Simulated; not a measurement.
`CO[Si](F)(Cl)Cl` + CH₃SH → `CS[Si](F)(Cl)Cl` + CH₃OH  (ligand exchange at the Si–O bond)

Gas-phase electronic energies from the program, PBE0-D4/def2-TZVP geometries. CBS: MP2 limit from def2 TZ/QZ plus the TZ coupled-cluster correction, frozen cores. This one scheme is used for every species. Functionals use def2-TZVPP. Each species was taken in one conformer, which may not be the lowest.

| level | ΔE (kJ/mol) | difference from CCSD(T)/CBS |
| --- | --- | --- |
| PBE-D4 | 35.8 | -15.9 |
| B97M-V | 52.4 | 0.7 |
| r2SCANh-D4 | 50.4 | -1.3 |
| CCSD(T)/def2-SVP | 55.0 | 3.3 |
| HF/def2-TZVPP | 76.0 | 24.3 |
| CCSD/def2-TZVPP | 60.8 | 9.1 |
| CCSD(T)/def2-TZVPP | 56.6 | 4.9 |
| HF/def2-QZVPP | 77.8 | 26.1 |
| MP2/def2-QZVPP | 49.4 | -2.3 |
| SCS-MP2/def2-QZVPP | 55.5 | 3.8 |
| CCSD(T)/CBS | 51.7 | 0 |

Largest T1 diagnostic among the species: 0.010.

Leaving LDA and LC-ωPBE aside and taking each functional with its dispersion term where it has one, the values, not all of them listed here, spread over 26.5 kJ/mol, from revPBE-D4 to CAM-B3LYP-D4. LDA lies +4.7 kJ/mol from PBE without D4. From BLYP to BHLYP (50 % exact exchange), in def2-TZVPP and without D4, ΔE moves by +11.0 kJ/mol. At CCSD(T), def2-SVP lies +3.3 kJ/mol from the extrapolated value and def2-TZVPP +4.9 kJ/mol.

CCSD(T)/CBS has its own doubt, a few kJ/mol and more with outer-core shells, so smaller differences from it don't rank the levels.

Wall times of runs on species here (6 to 9 atoms): revPBE-D4/def2-TZVPP single point (4 runs), 0.3 to 2.5 s each; CCSD(T)/def2-SVP single point (4 runs), 0.2 to 6 s each; PBE0-D4/def2-TZVP relaxation (4 runs), 2.7 to 43 s each; PBE0-D4/def2-TZVP vibrational analysis (4 runs), 7.5 s to 2.9 min each. They ran on 2 to 4 threads of Arm Neoverse V2 or Intel Xeon 6975P-C (where recorded). Some hosts were shared with other jobs. The program was a development build.
